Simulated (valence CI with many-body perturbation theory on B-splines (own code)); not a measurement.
**Cn XCI: one-electron terms**

Calculated by valence CI with perturbative core correlation (CI+MBPT): four valence electrons over a frozen Dirac-Fock core [Ar], radial functions for each j: 9 s, 9 p, 10 d, 8 f, 5 g, 3 h, 1 i, with the one-electron correlation potential Σ1, the two-electron term Σ2, the three-electron term Σ3, Breit, model QED; selected CI, second order for the rest (own B-spline code, finite nucleus).

The last digits are not significant, and no measured levels were compared; by estimate large intervals hold to a few tenths of a per cent, small ones and those within an open d or f shell to about a per cent. The list stops below the first excitations out of the core. Only levels of the ground parity were solved; by the run's estimate the other parity begins above the list, which can be wrong where configurations are misplaced. The start configuration was taken from a lighter ion of the sequence.

These are the spectroscopic orbitals of the CI (the correlating ones are not listed), shaped by the core and the other valence electrons. h is the expectation value of the core's Dirac-Fock operator, without the valence repulsion; Σ1 is computed up to l = 3 at one energy for each symmetry, that of its lowest orbital but kept below the first core excitation, so for empty shells it is not the orbital's own correlation shift; Breit and QED include the response of the core.

```
Orbital  h (hartree)  Σ1 (cm⁻¹)  Breit (cm⁻¹)  QED (cm⁻¹)  ⟨r⟩ (bohr)
  4s1/2      -354.55     -11040         95665       71213      0.2015
  5s1/2      -215.96      -4060         44362       34396      0.3317
  6s1/2      -145.11      -2006         23730       19017      0.4951
  4p1/2      -348.43     -13146        151310       17886      0.1948
  5p1/2      -212.95      -4866         71869        8692      0.3262
  6p1/2      -143.42      -2436         37938        4823      0.4909
  4p3/2      -306.53      -9796         59895       17520      0.2239
  5p3/2      -192.48      -3928         30020        8906      0.3626
  6p3/2      -131.93      -2024         20434        5081      0.5349
  3d3/2      -545.81     -25479        151293       -5375     0.09793
  4d3/2       -298.8     -12942         58734        -767      0.2074
  5d3/2      -188.72      -5171         29285        -176      0.3489
  3d5/2      -526.27     -17236         81416        3175      0.1036
  4d5/2      -290.94     -10941         32438        2289      0.2143
  5d5/2      -184.75      -4228         16215        1322      0.3574
  4f5/2      -284.61     -30123         12582       -2298      0.1867
  5f5/2       -181.8     -11481          5640       -1086      0.3315
  4f7/2      -281.52     -19292          3717        -459      0.1901
  5f7/2      -180.17      -7495          1979        -151      0.3355
  5g7/2      -178.52                     1216        -410      0.2962
  5g9/2      -177.66                      163        76.8      0.2985
```

Among the shells of the start configuration 3d4, Σ1 is largest in size for 3d3/2, where it is 0.021 % of h.

Lowest root of each symmetry, sizes in configuration state functions:

| J | Parity | Roots | Reference | Variational | Second order | Change by selected CI (cm⁻¹) | Change by second order (cm⁻¹) |
| --- | --- | --- | --- | --- | --- | --- | --- |
| 0 | even | 1 | 19 | 1775 | 9620 | -19238 | -3 |

The run behind this needed 15 s (wall time) on one thread of AMD EPYC 9R45 (Zen 5). The host was shared with other jobs.
